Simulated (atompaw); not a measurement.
**nobelium: PAW (atompaw) pseudisation with PBE, scalar-relativistic reference atom.**

* Element: nobelium
* Generator: atompaw 4.2.0.5
* Type: PAW
* Functional: PBE
* Relativity: scalar-relativistic
* Frozen core: [Xe] 4f14 5d10 6s2
* Valence charge: 22
* Reference configuration: 5f13 6p6 6d1 7s2 7p0
* Partial waves: 7s (bound); 7s channel at 0.6 Ry; 6p (bound); 7p (bound, empty); 6d (bound); 6d channel at 0.65 Ry; 5f (bound); 5f channel at 2.65 Ry
* Local potential: vpsmatchnc scheme with l = 4 at -0.5 Ry, radius 2.50 bohr
* Core correction: smooth core density matched at 1.60 bohr
* Augmentation charge: besselshape compensation charge, radius 2.60 bohr; PAW radius 2.90 bohr; waves and projectors: bloechl

Q: Estimate the cutoffs (Ry, on a coarse ladder) from which the occupation-weighted sum of valence levels, in a spherical-Bessel basis at the reference potential, stays within 10 and 1 mRy of its value at 400 Ry.

A: 60 Ry and 80 Ry.

Q: Does the potential have ghost states?

A: Ghost state, extra bound levels that the all-electron valence spectrum of the same l lacks: s at -32.2 eV. A true bound ghost makes a file unfit for plane-wave use. The logarithmic derivative shows an extra or strongly shifted pseudo pole above the reference energy (d near 1.10 Ry).

Q: Is the overlap operator S = 1 + Σ q|β⟩⟨β| positive definite (Bessel basis up to 400 Ry)?

A: Barely: its lowest eigenvalue is 0.001 (s channel).

Timing: the atompaw run behind this took 12 s of wall time on one thread (processor not recorded). Launch command: `atompaw < No.input > No.log`.
